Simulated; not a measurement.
Yb2+, configuration [Kr] 4d10 4f14 5s1.75 5p6 5f0.25 (fractional occupations, a model configuration).

Calculated with a radial shooting solver on a logarithmic mesh with Libxc functionals: Dirac Kohn-Sham, PW91, spin-unpolarised, spherical densities, point nucleus; open shells fill j = l - 1/2 first.

Energy parts (hartree):
total: -14076.1640
kinetic: 15641.1404
electron-nucleus: -34915.1225
Hartree: 5493.5665
exchange-correlation: -295.7484

Orbitals (lengths in bohr, moments of r in powers of bohr; <r^-3> diverges for s and p1/2):
orbital  occ.  eigenvalue (hartree)   <r^-3>  small-component weight
1s1/2       2             -2248.756        -                6.90e-02
2s1/2       2             -381.2924        -                1.55e-02
2p1/2       2             -363.6959        -                1.55e-02
2p3/2       4             -325.2026    13470                1.42e-02
3s1/2       2             -86.42371        -                5.03e-03
3p1/2       2             -78.66446        -                4.97e-03
3p3/2       4             -70.49405     2976                4.59e-03
3d3/2       4             -57.29780    509.6                4.47e-03
3d5/2       6             -55.51280    441.5                4.36e-03
4s1/2       2             -17.51057        -                1.63e-03
4p1/2       2             -14.37226        -                1.54e-03
4p3/2       4             -12.52333    673.3                1.39e-03
4d3/2       4              -7.36555    99.12                1.20e-03
4d5/2       6              -7.02918    84.20                1.16e-03
5s1/2    1.75              -2.65748        -                3.25e-04
5p1/2       2              -1.80506        -                2.55e-04
5p3/2       4              -1.57574    81.62                2.19e-04
4f5/2       6              -0.77591    12.76                7.12e-04
4f7/2       8              -0.72718    12.10                6.92e-04
5f5/2    0.25              -0.18633  0.06678                9.26e-06
5f7/2       0              -0.18608  0.07274                9.63e-06

The highest occupied level is 5f5/2 at -5.070 eV. The density falls to 0.001 e/bohr^3 at r = 3.30 bohr.

The run behind this needed 0.17 s on one thread (processor not recorded).
